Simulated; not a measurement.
Consider the ligand exchange at the Si–C bond: `N=C([SiH3])[SiH2]N` + `NC(=O)S` → `O=C(S)N[SiH3]` + `N=C[SiH2]N`.

Computed with an electronic-structure code on PBE0-D4/def2-TZVP structures; ΔE is electronic, products minus reactants. CCSD(T)/CBS adds triple-zeta CCSD(T) − MP2 to the extrapolated MP2 energy (def2 sets, frozen cores). DFT in def2-TZVPP. Each species was taken in one conformer, which may not be the lowest.

| level | ΔE (kcal/mol) |
| --- | --- |
| PBE-D4 | -11.6 |
| MP2/def2-TZVPP | -16.0 |

(1) What does CCSD(T)/CBS give? (Best estimate.)

Largest T1 diagnostic among the species: 0.015.

## Answers

(1) Computed: -15.4 kcal/mol. The listed levels differ from it by 3.8, -0.6 kcal/mol.

From PBE to PBE0 (25 % exact exchange), in def2-TZVPP and without D4, ΔE moves by −1.4 kcal/mol. In def2-TZVPP, CCSD(T) changes the Hartree–Fock value by +2.8 kcal/mol (the triples alone add +0.6 kcal/mol) and MP2 changes it by +2.3 kcal/mol.

CCSD(T)/CBS has its own doubt, a few kJ/mol and more with outer-core shells, so smaller differences from it don't rank the levels.

Wall-clock times of runs on species here (7 to 13 atoms): PBE-D4/def2-TZVPP single point (4 runs), 1.8 to 3.1 s each; CCSD(T)/def2-TZVPP single point (4 runs), 36 s to 4.2 min each. They ran on 2 to 4 threads of Arm Neoverse V1 or Arm Neoverse V2. The hosts were shared, and the program was a development build.
